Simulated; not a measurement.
Input for the program:
Input:
```yaml
crystal:
  periodic: [false, false, false]
  atoms:
    - {symbol: Ge, position_ang: [0.00156420, 0.00038405, 0.05289050]}
    - {symbol: H, position_ang: [-0.06808960, -1.28693347, -0.83567441]}
    - {symbol: H, position_ang: [0.01803519, 1.27464401, -0.85682148]}
basis:
  gaussian:
    orbitals: aug-cc-pVTZ
hamiltonian:
  xc: cam_b3lyp
magnetization: {spin_polarized: true, initial_magnetization: 2}
```

Question: What is the computed <S^2> (unnamed code with CAM-B3LYP/aug-cc-pVTZ)?

Answer: 2.003

Question: Estimate the total energy that CAM-B3LYP/aug-cc-pVTZ returns for this input.

Answer: -2078.260291 Ha

Question: Predict the number of basis functions from CAM-B3LYP/aug-cc-pVTZ.

Answer: 105
